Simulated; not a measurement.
Question: Method: scalar-relativistic Kohn-Sham, PBE, spin-polarised, spherical densities, point nucleus; open shells are filled with parallel spins first (spin-orbit coupling, left out, can overturn this in heavy ions); computed with a radial shooting solver on a logarithmic mesh with Libxc functionals. Each species is in its NIST ground configuration. Rank Lr2+, Lu2+, Sc2+ by mean radius of the outermost orbital (bohr), largest first.

Answer: Lu2+ 3.05, Lr2+ 2.98, Sc2+ 1.57.

Run times: 6 timed runs behind this took 0.11 to 0.44 s of wall time each (median 0.32 s), on one thread (processor not recorded).
